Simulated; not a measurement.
Geometry optimisation of [CuMe4]- (C₄H₁₂Cu⁻).

```yaml
crystal:
  periodic: [false, false, false]
  atoms:
    - {symbol: Cu, position_ang: [-0.000000, -0.000011, 0.000050]}
    - {symbol: C, position_ang: [1.997550, -0.026055, -0.044372]}
    - {symbol: H, position_ang: [2.435373, -1.045041, -0.094074]}
    - {symbol: H, position_ang: [2.372259, 0.484838, 0.869579]}
    - {symbol: H, position_ang: [2.343506, 0.561313, -0.922705]}
    - {symbol: C, position_ang: [0.026408, 1.998000, 0.010374]}
    - {symbol: H, position_ang: [-0.509083, 2.357241, -0.895675]}
    - {symbol: H, position_ang: [1.046250, 2.436382, 0.025044]}
    - {symbol: H, position_ang: [-0.537103, 2.358936, 0.898253]}
    - {symbol: C, position_ang: [-1.997517, 0.026060, 0.045480]}
    - {symbol: H, position_ang: [-2.330802, -0.494625, 0.969885]}
    - {symbol: H, position_ang: [-2.382850, -0.551980, -0.822585]}
    - {symbol: H, position_ang: [-2.436877, 1.045413, 0.026453]}
    - {symbol: C, position_ang: [-0.026450, -1.998017, -0.011384]}
    - {symbol: H, position_ang: [0.468804, -2.346765, -0.944028]}
    - {symbol: H, position_ang: [-1.044777, -2.436825, 0.042883]}
    - {symbol: H, position_ang: [0.575289, -2.368875, 0.846832]}
basis:
  gaussian: {orbitals: def2-SVPD}
total_charge: -1
magnetization: {spin_polarized: true, initial_magnetization: 2}
hamiltonian: {xc: pbe, dispersion: d4}
scf: {lower_state_search: "off"}
output: {orbitals: {seedname: orbitals}}
relax: {f_tol: 0.02, max_steps: 100}
```

```sh
$ dft run in.yaml --threads 4 --pin off --events-out ev --progress --plain --max-ram 8704MiB
```

Shortened log:

```
Functional definition: PBE
mean field -48958.73528627 eV, -1799.2003363476 hartree, gradient 1.8e-6 eV, S^2 2.004355; 0 other end points of the search recorded, 0 dependent functions left out
relax step   1: F+E_penalty+E_count = -48959.13324208 eV  Δ(F+E_penalty+E_count) = +0.000e0 eV  max|allowed force component| = 1.784e0 eV/Å  Δτ_max = 0.0000 Å  (56 SCF iters, accepted)
mean field -48959.35617331 eV, -1799.2231535258 hartree, gradient 8.7e-6 eV, S^2 2.004711; 0 other end points of the search recorded, 0 dependent functions left out
relax step   2: F+E_penalty+E_count = -48959.74472507 eV  Δ(F+E_penalty+E_count) = -6.115e-1 eV  max|allowed force component| = 9.411e-1 eV/Å  Δτ_max = 0.1932 Å  (29 SCF iters, accepted)
mean field -48959.47915257 eV, -1799.2276729301 hartree, gradient 1.2e-6 eV, S^2 2.005370; 0 other end points of the search recorded, 0 dependent functions left out
relax step   3: F+E_penalty+E_count = -48959.86138821 eV  Δ(F+E_penalty+E_count) = -1.167e-1 eV  max|allowed force component| = 4.292e-1 eV/Å  Δτ_max = 0.1205 Å  (26 SCF iters, accepted)
mean field -48959.50289625 eV, -1799.2285454942 hartree, gradient 8.4e-6 eV, S^2 2.005685; 0 other end points of the search recorded, 0 dependent functions left out
relax step   4: F+E_penalty+E_count = -48959.88357408 eV  Δ(F+E_penalty+E_count) = -2.219e-2 eV  max|allowed force component| = 1.628e-1 eV/Å  Δτ_max = 0.0364 Å  (23 SCF iters, accepted)
mean field -48959.52329872 eV, -1799.2292952711 hartree, gradient 1.9e-6 eV, S^2 2.005753; 0 other end points of the search recorded, 0 dependent functions left out
relax step   5: F+E_penalty+E_count = -48959.90389598 eV  Δ(F+E_penalty+E_count) = -2.032e-2 eV  max|allowed force component| = 1.456e-1 eV/Å  Δτ_max = 0.0835 Å  (30 SCF iters, accepted)
mean field -48959.57555412 eV, -1799.2312156218 hartree, gradient 2.4e-6 eV, S^2 2.005582; 0 other end points of the search recorded, 0 dependent functions left out
relax step   6: F+E_penalty+E_count = -48959.95556765 eV  Δ(F+E_penalty+E_count) = -5.167e-2 eV  max|allowed force component| = 2.559e-1 eV/Å  Δτ_max = 0.1387 Å  (29 SCF iters, accepted)
mean field -48959.68204725 eV, -1799.2351291722 hartree, gradient 1.8e-6 eV, S^2 2.005117; 0 other end points of the search recorded, 0 dependent functions left out
relax step   7: F+E_penalty+E_count = -48960.06203859 eV  Δ(F+E_penalty+E_count) = -1.065e-1 eV  max|allowed force component| = 4.592e-1 eV/Å  Δτ_max = 0.1953 Å  (30 SCF iters, accepted)
mean field -48959.83641424 eV, -1799.2408020542 hartree, gradient 2.1e-6 eV, S^2 2.004377; 0 other end points of the search recorded, 0 dependent functions left out
relax step   8: F+E_penalty+E_count = -48960.21696119 eV  Δ(F+E_penalty+E_count) = -1.549e-1 eV  max|allowed force component| = 2.994e-1 eV/Å  Δτ_max = 0.1981 Å  (31 SCF iters, accepted)
mean field -48959.97681551 eV, -1799.2459617059 hartree, gradient 1.4e-6 eV, S^2 2.003946; 0 other end points of the search recorded, 0 dependent functions left out
relax step   9: F+E_penalty+E_count = -48960.35831000 eV  Δ(F+E_penalty+E_count) = -1.413e-1 eV  max|allowed force component| = 1.741e-1 eV/Å  Δτ_max = 0.1948 Å  (32 SCF iters, accepted)
mean field -48960.08998373 eV, -1799.2501205610 hartree, gradient 9.3e-7 eV, S^2 2.003875; 0 other end points of the search recorded, 0 dependent functions left out
relax step  10: F+E_penalty+E_count = -48960.47153133 eV  Δ(F+E_penalty+E_count) = -1.132e-1 eV  max|allowed force component| = 9.037e-2 eV/Å  Δτ_max = 0.1913 Å  (32 SCF iters, accepted)
mean field -48960.17329236 eV, -1799.2531820969 hartree, gradient 9.4e-6 eV, S^2 2.003900; 0 other end points of the search recorded, 0 dependent functions left out
relax step  11: F+E_penalty+E_count = -48960.55576527 eV  Δ(F+E_penalty+E_count) = -8.423e-2 eV  max|allowed force component| = 2.255e-1 eV/Å  Δτ_max = 0.1918 Å  (28 SCF iters, accepted)
mean field -48960.24254423 eV, -1799.2557270562 hartree, gradient 1.7e-6 eV, S^2 2.003993; 0 other end points of the search recorded, 0 dependent functions left out
relax step  12: F+E_penalty+E_count = -48960.62604877 eV  Δ(F+E_penalty+E_count) = -7.028e-2 eV  max|allowed force component| = 1.025e-1 eV/Å  Δτ_max = 0.1979 Å  (28 SCF iters, accepted)
mean field -48960.28344108 eV, -1799.2572299875 hartree, gradient 1.7e-6 eV, S^2 2.003753; 0 other end points of the search recorded, 0 dependent functions left out
relax step  13: F+E_penalty+E_count = -48960.66936860 eV  Δ(F+E_penalty+E_count) = -4.332e-2 eV  max|allowed force component| = 1.683e-1 eV/Å  Δτ_max = 0.2000 Å  (27 SCF iters, accepted)
mean field -48960.29986095 eV, -1799.2578334069 hartree, gradient 2.0e-6 eV, S^2 2.004076; 0 other end points of the search recorded, 0 dependent functions left out
relax step  14: F+E_penalty+E_count = -48960.68686566 eV  Δ(F+E_penalty+E_count) = -1.750e-2 eV  max|allowed force component| = 2.745e-1 eV/Å  Δτ_max = 0.1957 Å  (27 SCF iters, accepted)
mean field -48960.30673287 eV, -1799.2580859451 hartree, gradient 2.1e-6 eV, S^2 2.003862; 0 other end points of the search recorded, 0 dependent functions left out
relax step  15: F+E_penalty+E_count = -48960.69690072 eV  Δ(F+E_penalty+E_count) = -1.004e-2 eV  max|allowed force component| = 1.171e-1 eV/Å  Δτ_max = 0.0321 Å  (23 SCF iters, accepted)
mean field -48960.30993434 eV, -1799.2582035969 hartree, gradient 1.6e-6 eV, S^2 2.003983; 0 other end points of the search recorded, 0 dependent functions left out
relax step  16: F+E_penalty+E_count = -48960.69936071 eV  Δ(F+E_penalty+E_count) = -2.460e-3 eV  max|allowed force component| = 8.621e-2 eV/Å  Δτ_max = 0.0435 Å  (25 SCF iters, accepted)
mean field -48960.31166374 eV, -1799.2582671513 hartree, gradient 2.5e-6 eV, S^2 2.003936; 0 other end points of the search recorded, 0 dependent functions left out
relax step  17: F+E_penalty+E_count = -48960.70100603 eV  Δ(F+E_penalty+E_count) = -1.645e-3 eV  max|allowed force component| = 2.075e-2 eV/Å  Δτ_max = 0.0350 Å  (22 SCF iters, accepted)
mean field -48960.31161146 eV, -1799.2582652299 hartree, gradient 1.2e-6 eV, S^2 2.003936; 0 other end points of the search recorded, 0 dependent functions left out
relax step  18: F+E_penalty+E_count = -48960.70162816 eV  Δ(F+E_penalty+E_count) = -6.221e-4 eV  max|allowed force component| = 1.640e-2 eV/Å  Δτ_max = 0.0360 Å  (22 SCF iters, accepted)
mean field -48960.31189394 eV, -1799.2582756110 hartree, gradient 1.3e-6 eV, S^2 2.003934; 0 other end points of the search recorded, 0 dependent functions left out
relax step  19: F+E_penalty+E_count = -48960.70193563 eV  Δ(F+E_penalty+E_count) = -3.075e-4 eV  max|allowed force component| = 2.715e-2 eV/Å  Δτ_max = 0.0367 Å  (22 SCF iters, accepted)
mean field -48960.31205219 eV, -1799.2582814267 hartree, gradient 2.8e-6 eV, S^2 2.003938; 0 other end points of the search recorded, 0 dependent functions left out
relax step  20: F+E_penalty+E_count = -48960.70206548 eV  Δ(F+E_penalty+E_count) = -1.298e-4 eV  max|allowed force component| = 1.265e-2 eV/Å  Δτ_max = 0.0084 Å  (22 SCF iters, accepted)
Total energy: -48960.70214312 eV, -1799.2726170040 hartree
Atom 0 at     0.010671    -0.002669     0.477000 Å, force    -0.000053     0.000273    -0.000026 eV/Å
Atom 1 at     1.563200     0.025968    -0.952577 Å, force     0.006450    -0.000746    -0.003583 eV/Å
Atom 2 at     1.627971    -0.977365    -1.411166 Å, force    -0.001042     0.001933     0.001526 eV/Å
Atom 3 at     2.452272     0.277888    -0.343547 Å, force    -0.004052     0.000115    -0.000662 eV/Å
Atom 4 at     1.313540     0.820592    -1.679320 Å, force    -0.000731    -0.002281     0.001771 eV/Å
Atom 5 at    -0.010429     1.978097     0.944641 Å, force    -0.000598     0.012140     0.003102 eV/Å
Atom 6 at     0.115372     2.603250     0.032051 Å, force    -0.001422    -0.007771     0.011086 eV/Å
Atom 7 at     0.809624     2.246104     1.651251 Å, force    -0.009312    -0.002320    -0.007141 eV/Å
Atom 8 at    -0.976792     2.270876     1.417890 Å, force     0.011772    -0.003887    -0.005999 eV/Å
Atom 9 at    -1.603996    -0.015700    -0.882173 Å, force    -0.006933     0.000602    -0.003596 eV/Å
Atom 10 at    -2.465096    -0.274946    -0.237080 Å, force     0.004188    -0.000015    -0.000902 eV/Å
Atom 11 at    -1.386984    -0.801921    -1.628288 Å, force     0.000765     0.002348     0.001815 eV/Å
Atom 12 at    -1.689116     0.992725    -1.326040 Å, force     0.001142    -0.002005     0.001537 eV/Å
Atom 13 at     0.051946    -1.988493     0.921134 Å, force     0.000890    -0.012649     0.002896 eV/Å
Atom 14 at    -0.114720    -2.603447     0.008154 Å, force     0.001951     0.007736     0.011194 eV/Å
Atom 15 at    -0.735838    -2.264508     1.660618 Å, force     0.009043     0.002528    -0.007581 eV/Å
Atom 16 at     1.038357    -2.286464     1.347462 Å, force    -0.012060     0.004000    -0.005437 eV/Å
Dipole moment:    -0.001012     0.000270    -0.046691 e Å
Checks for a lower state left out: stability, starts, cluster_reference, orbital_swaps, neighbouring_geometries, increment
```

Run time 42 s (4 threads of Intel Xeon 6975P-C on a shared host).

The highest occupied level of the charge -1 triplet lies above zero (up to 0.90 eV). The electron is either unbound and held by the finite basis, or the level is raised by self-interaction error. At PBE-D4/def2-SVPD a singlet of charge -1 lies 1.81 eV below the triplet, each at its own geometry.
